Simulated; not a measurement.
# Isomers

Structures of C₂H₄BO (charge +1), singlet, relaxed at PBE0-D4/def2-TZVP (vibrations not checked; lower isomers may exist, and structures with a doubtful reference or unclear bonds are left out). Program: an electronic-structure code. Basis: def2-TZVPP. Cores are frozen in the correlated methods. B3LYP uses VWN-RPA correlation.

Q: Rank them by CCSD(T) energy, lowest first, and give each one's height above the lowest. Links in brackets join atoms within 1.22 times the sum of their covalent radii (1.1 for two metals). (To be estimated.)
A.
C₂H₄BO ([CH2][CH][B][OH]), total charge +1
```
8
angstrom
C 0.2268 1.6361 -0.6812
C 0.1003 0.9658 0.4779
B 0.0121 -0.5015 0.4633
O 0.0325 -1.7504 0.4442
H 0.2611 1.1406 -1.6460
H 0.0701 1.4868 1.4318
H 0.3038 2.7187 -0.6893
H -0.6119 -2.4700 0.4271
```
B.
C₂H₄BO ([BH]1[CH][O][CH2]1), total charge +1
```
8
angstrom
B -0.9631 -0.0694 -0.9833
C -0.0406 1.0927 -0.3137
O 0.4369 0.3482 0.5776
C -0.3126 -0.9374 0.1721
H 0.2750 2.1380 -0.3467
H -1.7221 -0.1773 -1.8773
H 0.4331 -1.6948 -0.0734
H -0.9204 -1.2512 1.0219
```
C.
C₂H₄BO ([CH3][B]1[CH][O]1), total charge +1
```
8
angstrom
C 0.2989 1.3808 -0.5371
B 0.0587 0.0348 0.0816
C 0.1179 -1.2371 0.8519
O -0.8912 -1.0584 0.0984
H 0.3952 2.1315 0.2584
H 1.2672 1.3753 -1.0540
H -0.4885 1.6787 -1.2304
H 0.2907 -2.1186 1.4708
```
D.
C₂H₄BO ([CH3][B][C][OH]), total charge +1
```
8
angstrom
C 0.4023 1.3764 -0.4395
B -0.1534 0.0456 -0.0994
C -0.3438 -1.2665 0.4527
O -1.0287 -2.2936 0.5180
H 0.6697 1.9243 0.4764
H 1.3645 1.2101 -0.9570
H -0.2435 1.9840 -1.0756
H -0.6672 -2.9803 1.1243
```

A: By the calculation: A (0.000 eV), C (1.774 eV), B (3.096 eV), D (3.866 eV). Heights count from the lowest.

Q: Do PBE-D4, r2SCAN-D4, PBE0-D4, B3LYP-D4, wB97M-V, HF, MP2 give the same order? (A judgement: the text doesn't fix the answer.)

A: By the calculation: All do.

T1 diagnostic: at most 0.021. The restricted Hartree–Fock reference is unstable towards an unrestricted one at one or more of these structures.

For scale, one of the runs: CCSD(T)/def2-TZVPP, 180 basis functions, launched by `dft run in.yaml --threads 2 --pin off --events-out ev --progress --plain --max-ram 4352MiB`. Time: 49 s of wall clock on 2 CPU threads of an Arm Neoverse V1; the host was shared. Peak host memory: 1.8 GiB.
